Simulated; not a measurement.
`[SiH3][CH2][ZnH]` + `CCl` → `Cl[CH2][ZnH]` + `C[SiH3]`  (formal exchange of groups at a Zn–C bond)

Computed with an electronic-structure code on PBE0-D4/def2-TZVP structures; ΔE is electronic, products minus reactants. CCSD(T)/CBS adds triple-zeta CCSD(T) − MP2 to the extrapolated MP2 energy (def2 sets, frozen cores). This one scheme is used for every species. DFT in def2-TZVPP. HSE06 is defined as in plane-wave codes. Scalar relativity is left out up to krypton.

| level | ΔE (kJ/mol) | difference from CCSD(T)/CBS |
| --- | --- | --- |
| LDA (SPW92) | 14.6 | -1.5 |
| BLYP-D4 | 11.9 | -4.2 |
| B97M-V | 14.6 | -1.5 |
| ωB97X-V | 14.4 | -1.7 |
| PBE0 | 15.1 | -1.0 |
| HSE06 | 15.0 | -1.1 |
| RPA@PBE/def2-TZVPP | 16.4 | 0.3 |
| MP2/def2-SVP | 21.6 | 5.5 |
| HF/def2-TZVPP | 14.1 | -2.0 |
| HF/CBS(def2) | 14.2 | -1.9 |
| CCSD(T)/CBS | 16.1 | 0 |

Largest T1 diagnostic among the species: 0.014.

In def2-TZVPP, CCSD(T) changes the Hartree–Fock value by +3.2 kJ/mol (the triples alone add +0.4 kJ/mol) and MP2 by +5.4 kJ/mol. At CCSD(T), def2-SVP lies +3.4 kJ/mol from the extrapolated value and def2-TZVPP +1.1 kJ/mol. Leaving LDA and LC-ωPBE aside and taking each functional with its dispersion term where it has one, the values, not all of them listed here, spread over 5.8 kJ/mol, from BLYP-D4 to PBE-QIDH.

CCSD(T)/CBS has its own doubt, a few kJ/mol, so smaller differences from it don't rank the levels.

Wall-clock times of runs on species here (5 to 9 atoms): CCSD(T)/def2-SVP single point (2 runs), 0.35 to 0.45 s each; PBE0-D4/def2-TZVPP single point (4 runs), 0.7 to 2.5 s each; wB97X-V/def2-TZVPP single point (4 runs), 2.1 to 7 s each; PBE0-D4/def2-TZVP vibrational analysis (4 runs), 16 to 62 s each. They ran on 2 to 4 threads of Arm Neoverse V2 or Intel Xeon Platinum 8488C (where recorded). Some hosts were shared, and the program was a development build.
